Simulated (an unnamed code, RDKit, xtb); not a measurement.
System: 2-fluoropropan-2-ylsilane, C₃H₉FSi (charge 0, singlet). SMILES: CC(C)(F)[SiH3]

Atoms: C1, C2, C3, F4, Si5, H6, H7, H8, H9, H10, H11, H12, H13, H14. Bonds: C1-C2, C1-H6, C1-H7, C1-H8, C2-C3, C2-F4, C2-Si5, C3-H9, C3-H10, C3-H11, Si5-H12, Si5-H13, Si5-H14.

Optimised bond lengths (Å) and angles (degrees) at several levels: GFN-FF with xtb; UFF with RDKit; GFN1-xTB with xtb; HF/def2-TZVP with the unnamed code; PBE/def2-TZVP with the unnamed code; B3LYP-D3(BJ)/def2-TZVP with the unnamed code; PBE0/def2-TZVP with the unnamed code.

```csv
coordinate,GFN-FF,UFF,GFN1-xTB,HF/def2-TZVP,PBE/def2-TZVP,B3LYP-D3(BJ)/def2-TZVP,PBE0/def2-TZVP
C1-C2,1.520,1.530,1.520,1.520,1.522,1.518,1.514
C1-H6,1.089,1.111,1.090,1.083,1.099,1.090,1.092
C1-H7,1.089,1.111,1.091,1.085,1.102,1.093,1.094
C1-H8,1.090,1.112,1.090,1.085,1.100,1.092,1.093
C2-F4,1.353,1.384,1.477,1.397,1.439,1.431,1.414
C2-Si5,1.921,1.881,1.905,1.914,1.924,1.912,1.912
Si5-H12,1.467,1.471,1.464,1.479,1.498,1.484,1.489
Si5-H13,1.466,1.470,1.446,1.475,1.494,1.480,1.485
C2-C1-H6,110.2,110.3,110.6,111.1,111.2,111.1,111.2
C2-C1-H7,110.4,110.1,110.7,110.1,110.0,110.0,110.0
C2-C1-H8,111.1,110.8,109.2,110.6,110.6,110.4,110.6
H6-C1-H7,108.0,108.1,108.7,108.2,108.4,108.4,108.4
H7-C1-H8,108.6,108.7,108.9,108.4,108.2,108.3,108.3
```
